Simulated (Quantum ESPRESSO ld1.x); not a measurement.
Isoelectronic series with 17 electrons, each ion in its NIST ground configuration. Method: scalar-relativistic Kohn-Sham, LDA (Slater exchange, VWN5 correlation), spin-polarised, spherical densities, point nucleus; open shells are filled with parallel spins first; computed with ld1.x of Quantum ESPRESSO 7.5. Total energies (hartree) and orbital eigenvalues (hartree) (* marks an orbital that is empty in some or all of the ions):

ion,configuration,E (hartree),4s up*,3d down*,3d up*,3p down,3p up,3s down,3s up
Zr23+,[Ne] 3s2 3p5,-3262.6849,-22.1599,-37.0923,-37.2251,-41.3867,-41.5337,-44.4498,-44.5951
Cd31+,[Ne] 3s2 3p5,-4878.7485,-38.1345,-64.1133,-64.2814,-69.9986,-70.1862,-74.5644,-74.7492
Ba39+,[Ne] 3s2 3p5,-6850.198,-58.5933,-98.3559,-98.5598,-106.208,-106.437,-112.932,-113.157
Gd47+,[Ne] 3s2 3p5,-9199.366,-83.7807,-139.875,-140.115,-150.237,-150.508,-160.127,-160.394
Hf55+,[Ne] 3s2 3p5,-11955.469,-114.025,-188.742,-189.020,-202.357,-202.670,-216.926,-217.237
Hg63+,[Ne] 3s2 3p5,-15157.113,-149.767,-245.046,-245.363,-262.894,-263.252,-284.381,-284.737
Ra71+,[Ne] 3s2 3p5,-18856.441,-191.608,-308.888,-309.246,-332.235,-332.638,-363.944,-364.347
Cm79+,[Ne] 3s2 3p5,-23126.426,-240.391,-380.384,-380.784,-410.828,-411.278,-457.688,-458.140

Timing: 8 timed runs behind this needed 0.62 to 0.67 s of wall time each (median 0.65 s), on one thread (processor not recorded).
